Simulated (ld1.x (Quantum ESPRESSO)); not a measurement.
## Pseudopotential generation for tantalum: PAW, PBEsol, scalar-relativistic.

Ta, PAW, made with ld1.x (Quantum ESPRESSO) 7.5 (PBEsol, scalar-relativistic). Core [Kr] 4d10, reference 4f14 5s2 5p6 5d3 6s1 6p1. Waves: 5s (bound): rcut 1.85, rcutus 2.05 bohr; 6s (bound): rcut 1.85, rcutus 2.05 bohr; 5p (bound): rcut 1.90, rcutus 2.65 bohr; 6p (bound): rcut 1.90, rcutus 2.65 bohr; 5d (bound): rcut 1.40, rcutus 1.95 bohr; 5d channel at 0.05 Ry: rcut 1.40, rcutus 1.95 bohr; 4f (bound): rcut 0.85, rcutus 1.15 bohr; 4f channel at 0.4 Ry: rcut 0.85, rcutus 1.15 bohr. Local part: all-electron potential smoothed inside 2.40 bohr (lloc = -1). Core correction: Bessel-smoothed model core inside 1.20 bohr. Augmentation charge: PSQ, inside the norm-conserving radii.

All-electron outer shells of the reference configuration (PBEsol, scalar-relativistic, ld1.x):

| shell | level (eV) | outermost node (bohr) | outermost maximum (bohr) |
| --- | --- | --- | --- |
| 4p | -402.08 | 0.24 | 0.45 |
| 4d | -223.56 | 0.22 | 0.46 |
| 5s | -74.57 | 0.54 | 0.98 |
| 5p | -40.95 | 0.58 | 1.13 |
| 4f | -26.26 | – | 0.44 |
| 6s | -6.44 | 1.32 | 2.71 |
| 5d | -4.92 | 0.65 | 1.56 |
| 6p | -2.10 | 1.59 | 3.75 |

What the tests gave:

```
Cutoffs needed                            : 160 Ry and 260 Ry (the cutoffs (Ry, on a coarse ladder) from which the occupation-weighted sum of valence levels, in a spherical-Bessel basis at the reference potential, stays within 10 and 1 mRy of its value at 400 Ry)
Ghost test                                : no extra level below or beside the all-electron valence levels (s, p, d, f tested) (spherical-Bessel basis up to 400 Ry, 20 bohr box)
Configuration tests                       : test run stopped at test 3 of 7 (negative rho)
Lowest eigenvalue of the overlap operator : 0.12 (s channel)
Density cutoff estimated by the generator : 766 Ry
```

Generation and tests took about 4.7 s on one core of a shared server CPU.
